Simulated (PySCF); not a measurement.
Isomers of C3H4O. Isolated molecules, 0 K electronic values unless said otherwise. One relaxed conformer stands for each flexible species; it need not be the lowest. Strings in code marks are SMILES.

The dipole moment from two functionals at the same geometries (B3LYP-D3(BJ)/def2-TZVP), both in PySCF: PBE-D3(BJ)/def2-TZVP and B3LYP-D3(BJ)/def2-TZVP. B3LYP has the VWN-RPA correlation part, as in Gaussian. 

| species | B3LYP-D3(BJ)/def2-TZVP (D) |
|---|---|
| `CC=C=O` | 1.88 |
| `CC#CO` | 1.53 |
| `C#COC` | 2.02 |
| `CC1=CO1` | 2.69 |

Question: What does PBE-D3(BJ)/def2-TZVP give for each?

Answer: 
- `CC=C=O`: 1.76
- `CC#CO`: 1.50
- `C#COC`: 2.00
- `CC1=CO1`: 2.53
Over these rows, drawn at random from the members with no instability flagged (it was tested for open shells, ions and some series alone), PBE minus B3LYP-D3(BJ): mean -0.09 D, from -0.17 D to -0.02 D.
